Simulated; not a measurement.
Values are calculated unless marked as measured or tabulated.
Rf X, configuration [Rn] 5f9. Code: a radial shooting solver on a logarithmic mesh with Libxc functionals. Model: scalar-relativistic Kohn-Sham, SCAN, spin-polarised, spherical densities, finite nucleus; open shells are filled with parallel spins first (spin-orbit coupling, left out, can overturn this in heavy ions); meta-GGA in the generalised Kohn-Sham scheme; Fermi nuclear charge, rms radius 5.95 fm (estimated from 0.836 A^(1/3) + 0.57 fm).

Radial electron density D(r) = 4 pi r^2 rho(r):

```
   r/bohr * D(r) (the largest magnitude, 208, reaches the edge; | marks zero)
 0.001745 |                   *
 0.002309 |                         *
 0.003079 |                               *
 0.004107 |                                     *
 0.005477 |                                        *
 0.007247 |                                        *
 0.009666 |                                      *
  0.01289 |                                   *
  0.01706 |                                    *
  0.02275 |                                            *
  0.03035 |                                                      *
  0.04047 |                                                      *
  0.05355 |                                             *
  0.07142 |                                             *
  0.09526 |                                                      *
    0.126 |                                               *
   0.1681 |                                   *
   0.2242 |                                        *
   0.2991 |                                 *
   0.3957 |                 *
   0.5278 |               *
   0.7039 |           *
   0.9314 |      *
    1.242 |   *
    1.657 |*
     2.21 *
    2.924 *
      3.9 *
```

D(r) has 5 maxima, at r = 0.00648, 0.0350, 0.101, 0.241, 0.524 bohr, and minima at 0.0141, 0.0623, 0.174, 0.491 bohr, inside which lie 1.80, 10.68, 30.29, 64.02 electrons.

Cost: the run behind this took 0.34 s of wall time on one thread (processor not recorded).
